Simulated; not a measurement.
Reactions of `[SiH3][Sb]([SiH3])[Cl]`.

Computed with an electronic-structure code on PBE0-D4/def2-TZVP structures; ΔE is electronic, products minus reactants. CCSD(T)/CBS adds triple-zeta CCSD(T) − MP2 to the extrapolated MP2 energy (def2 sets, frozen cores). This one scheme is used for every species, atoms too. DFT in def2-TZVPP. Open shells (•) are unrestricted, without spin–orbit coupling. Spin–orbit coupling would lower the free atoms: a little for Cl, Si. Elements past krypton have def2 core potentials. Bonds to Ge, Sb are less sure, by a few kJ/mol each and by 10 to 20 or more in all where they break to atoms, as the def2 sets lack core-valence functions. Scalar relativity is left out up to krypton. One conformer a species, not always the lowest.

```tsv
reaction	ωB97M-V (kJ/mol)	MP2/CBS(def2) (kJ/mol)	CCSD/CBS(def2) (kJ/mol)	ωB97X-V (kJ/mol)	CCSD(T)/CBS(def2) (kJ/mol)
`[SiH3][Sb]([SiH3])[Cl]` + `[CH3][Al]([OH])[SiH3]` → `[CH3][Al]([SiH3])[O][SiH3]` + `[SiH3][SbH][Cl]`	-69	-61	-70	-70	-65
`[SiH3][Sb]([SiH3])[Cl]` + `N=C(O)F` → `O/C(F)=N/[SiH3]` + `[SiH3][SbH][Cl]`	-12	-5	-8	-12	-6
`[SiH3][Sb]([SiH3])[Cl]` + HCl → `[SiH3][Sb]([Cl])[Cl]` + SiH₄	-38	-34	-35	-39	-34
`[SiH3][Sb]([SiH3])[Cl]` + `CCO[SiH2]N` → `CC[O][Sb]([SiH3])[Cl]` + `N[SiH2][SiH3]`	140	143	139	130	135
`[SiH3][Sb]([SiH3])[Cl]` + `[OH][GeH]([F])[SiH3]` → `[OH][GeH]([SiH3])[SiH3]` + `[F][Sb]([SiH3])[Cl]`	59	67	59	56	58
`[SiH3][Sb]([SiH3])[Cl]` + `CC(N)N` → `CC(N)N[SiH3]` + `[SiH3][SbH][Cl]`	-8	1	-3	-8	-1
`[SiH3][Sb]([SiH3])[Cl]` + `C=NB(C)F` → `C=NB(C)[SiH3]` + `[F][Sb]([SiH3])[Cl]`	130	135	132	124	128
`[SiH3][Sb]([SiH3])[Cl]` + `CCOB(C)F` → `CC[O][Sb]([SiH3])[Cl]` + `CB(F)[SiH3]`	201	202	200	192	196
`[SiH3][Sb]([SiH3])[Cl]` + H–F → `[F][Sb]([SiH3])[Cl]` + SiH₄	-9	11	0	-15	2
`[SiH3][Sb]([SiH3])[Cl]` → Cl• + 6 H• + Sb• + 2 Si•	2688	2676	2669	2731	2706
```

Largest T1 diagnostic: 0.015, for `C=NB(C)[SiH3]`.

Wall times of runs on species here (2 to 15 atoms): PBE0-D4/def2-TZVPP single point (22 runs), 0.15 to 7.5 s each on 2 to 4 threads, plus one NVIDIA H100 GPU for 2 of the runs; PBE0-D4/def2-TZVP vibrational analysis (17 runs), 1.2 s to 7 min each on 2 to 4 threads, plus one NVIDIA H100 GPU for one of the runs. They ran on various AMD EPYC, Arm Neoverse and Intel Xeon processors (where recorded). Some hosts and some GPUs were shared, so the times are rough. The program was a development build.
